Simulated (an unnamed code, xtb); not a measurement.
One start relaxed at several levels (xtb for GFN2-xTB, else the unnamed code in def2-TZVPD; correlated levels with the program's default frozen cores; the unnamed code runs restricted): [BHN]− (intended: bonds B1–N2, B1–H3), positions of B1 and N2 exchanged.

```xyz
3

B     -0.0617     0.9253    -0.8313
N      0.0046    -0.0094     0.0041
H      0.0571    -0.9159     0.8272
```
Charge -1, spin multiplicity 1.

Bonds are judged by distance (1.2 times the sum of covalent radii, 1.32 for bridging hydrogen, 1.5 where pieces are held stiffly; atoms across a flat four-ring of two O, N, S or halogen bridges, and doubly bridged s-block atoms, are not joined).

```csv
level,first stationary point,lowering from it (kcal/mol),final structure,point group,B–N bonds (Å),N–H bonds (Å),lowest mode (cm⁻¹),"rough cost (core-s, shared machine)"
GFN2-xTB,minimum,0.0,"lost B–H; formed N–H (bonds: 1 B–N, 1 H–N)",C∞v,1.289,1.042,318,-
HF,minimum,0.0,"lost B–H; formed N–H (bonds: 1 B–N, 1 H–N)",C∞v,1.267,0.979,206,7
r2SCAN0,minimum,0.0,"lost B–H; formed N–H (bonds: 1 B–N, 1 H–N)",C∞v,1.276,0.989,197,20
MP2,minimum,0.0,"lost B–H; formed N–H (bonds: 1 B–N, 1 H–N)",C∞v,1.292,0.999,212,30
CCSD(T),minimum,0.0,"lost B–H; formed N–H (bonds: 1 B–N, 1 H–N)",C∞v,1.292,0.999,129,200
```

GFN2-xTB: Another start of this set ends 62.2 kcal/mol lower at this level (the intended structure, bonds B1–N2, B1–H3; C∞v).
HF: Another start of this set ends 1.93 kcal/mol lower at this level (the intended structure, bonds B1–N2, B1–H3; C∞v).
r2SCAN0: Another start of this set ends 6.40 kcal/mol lower at this level (the intended structure, bonds B1–N2, B1–H3; C∞v).
MP2: Another start of this set ends 12.4 kcal/mol lower at this level (the intended structure, bonds B1–N2, B1–H3; C∞v).
CCSD(T): Another start of this set ends 9.11 kcal/mol lower at this level (the intended structure, bonds B1–N2, B1–H3; C∞v).
